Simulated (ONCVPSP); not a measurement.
Building the ONCV potential for lanthanum (PBE, fully relativistic).

ONCVPSP 4.0.1 input, shortened (lines: element, Z, core and valence counts, functional; n l f; lmax; l rc ep ncon nbas qcut; lloc lpopt rc5 dvloc0; l nproj debl; icmod fcfact rcfact), PBE, fully relativistic:

```
  La 57.00   10    3        4      upf
    1    0    2.00
    2    0    2.00
    2    1    6.00
    3    0    2.00
    3    1    6.00
    3    2   10.00
    4    0    2.00
    4    1    6.00
    4    2   10.00
    5    0    2.00
    5    1    6.00
    5    2    1.00
    6    0    1.50
    3
    0    2.30    0.00    4    7    2.30
    1    2.30    0.00    5    9    6.10
    2    3.90    0.00    4    8    4.00
    3    4.25    0.33    4    8    2.80
    0    5    2.30    0.00
    0    0    1.00
    1    2    3.70
    2    2    1.00
    3    3    4.00
    1    0.45    0.00
```

Open shells are filled in proportion to 2j + 1.

Problem. Is a potential produced?

Solution. No. ONCVPSP 4.0.1 stopped with "optimize: ERROR ps0norm > uunorm, code will stop": the continuity conditions at rc already need more norm inside rc than the all-electron wave has, so norm conservation cannot be met. It happened in the s channel.

The ONCVPSP run behind this lasted 0.33 s of wall time on one thread (processor not recorded).
